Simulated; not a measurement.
Kinetic energies: the exact non-interacting value of the Kohn-Sham orbitals and orbital-free approximations, as 100 (|E| - |E exact|)/|E exact|, negative where the magnitude is too small. Species: No87+ [Ne] 3s2 3p3; Ru3+ [Kr] 4d5. Calculated with a radial shooting solver on a logarithmic mesh with Libxc functionals: non-relativistic Kohn-Sham, exchange-only LDA, spin-polarised, spherical densities, point nucleus. Every spin shell is full or empty, so the densities are truly spherical. Functionals are evaluated on that one density, not self-consistently.

| functional | No87+ | Ru3+ |
|---|---|---|
| exact (hartree) | 22296.8 | 4433.12 |
| Thomas-Fermi | -6.61 | -5.50 |
| von Weizsacker | -50.79 | -56.64 |
| TF + vW/5 | +3.23 | +3.18 |
| LC94 | -0.42 | +0.07 |
| revAPBEK | -0.10 | +0.33 |
| Perdew 92 | -1.13 | -0.67 |
| DePristo-Kress | -0.52 | -0.07 |
| Ernzerhof | -0.66 | -0.38 |

Cost: of two timed runs behind this, the shorter took 0.15 s of wall time and the longer 0.26 s, on one thread (processor not recorded).
